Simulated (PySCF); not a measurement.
Bonds: Al1-C2, Al1-C6, Al1-O10, Al1-O18, O10-C11, C11-C12, C11-C17, C12-C13, C13-C14, C14-C15, C15-C16, C16-C17, C17-O18. C2 carries H3, H4, H5; C6 carries H7, H8, H9; C12 carries H19; C13 carries H20; C14 carries H21; C15 carries H22; C16 carries H23.

Level of theory: coordinates at the PBE0-D3(BJ)/def2-SVP level, shielding tensors at B3LYP/pcSseg-1 (pcSseg-2 on Al) (GIAO), in PySCF 2.14 (in vacuum, one conformer, non-relativistic, averaged over atoms made equivalent by symmetry, fast rotation or ring inversion).

δ = σ(ref) − σ, references computed at the same level: ¹³C (σ = 179.24 ppm), ¹H (σ = 31.38 ppm) against TMS; ²⁷Al (σ = 571.15 ppm) against [Al(H2O)6]3+; H2O for ¹⁷O (σ = 334.04 ppm).

```
            atoms  nucleus  count  δ (ppm)
              H21       ¹H      1     7.00
          C11/C17      ¹³C      2        ?
          O10/O18      ¹⁷O      2    300.7
          C13/C15      ¹³C      2        ?
            C2/C6      ¹³C      2    -13.2
          H20/H22       ¹H      2        ?
          H19/H23       ¹H      2     7.37
          C12/C16      ¹³C      2    130.9
H3/H4/H5/H7/H8/H9       ¹H      6    -0.73
              C14      ¹³C      1    132.6
              Al1     ²⁷Al      1    186.7
```

Task: Estimate the values marked ?.

Result: 
- C11/C17: 183.4 ppm, carbon bonded to 2 C, O
- C13/C15: 146.7 ppm, carbon bonded to 2 C, H
- H20/H22: 7.44 ppm, hydrogen on a carbon bonded to 2 C

Shifts are as computed, not scaled to solution data. Of 1313 compounds with measured shifts, 239 miss one by over three times the rms of a fit or turn the order of signals round; such compounds aren't used in these exercises. Unscaled 17O shifts of doubly bonded oxygen tend to come out too high, by tens of ppm or more. Experimental scales use liquid or dissolved standards, which lie at an offset from isolated H2O (liquid H2O: subtract about 36 ppm).

Timing: the B3LYP/pcSseg-1 Al:pcSseg-2 NMR shielding run behind this (23 atoms in its input) needed 49 s on 2 threads of Intel Xeon Platinum 8488C, with a peak memory of 2.2 GiB. The host was shared, so the time is rough.
